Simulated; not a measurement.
Exchange energies: the exact (Fock) value of the Kohn-Sham orbitals and density-functional approximations, as 100 (|E| - |E exact|)/|E exact|, negative where the magnitude is too small. Species: C2+ [He] 2s2; Fr [Rn] 7s1. Method: non-relativistic Kohn-Sham, PBE, spin-polarised, spherical densities, point nucleus; computed with a radial shooting solver on a logarithmic mesh with Libxc functionals. Every spin shell is full or empty, so the densities are truly spherical. Functionals are evaluated on that one density, not self-consistently.

functional            C2+        Fr
exact (hartree)  -4.30517  -394.333
LDA                -12.83     -3.70
PBEsol              -5.27     -1.78
revPBE              +0.28     -0.30
RPBE                +0.62     -0.27
OPTX                +0.01     +1.94
WC                  -3.01     -0.64
AM05               -10.12     -3.53
SOGGA               -5.41     -1.79
TPSS                +0.51     -0.49
revTPSS             +0.30     -0.94
Tao-Mo              +0.67     -0.87
TASK                -2.71     -1.79
MVS                 -0.54     +0.03

Cost: of two timed runs behind this, the shorter needed 0.13 s of wall time and the longer 0.46 s, on one thread (processor not recorded).
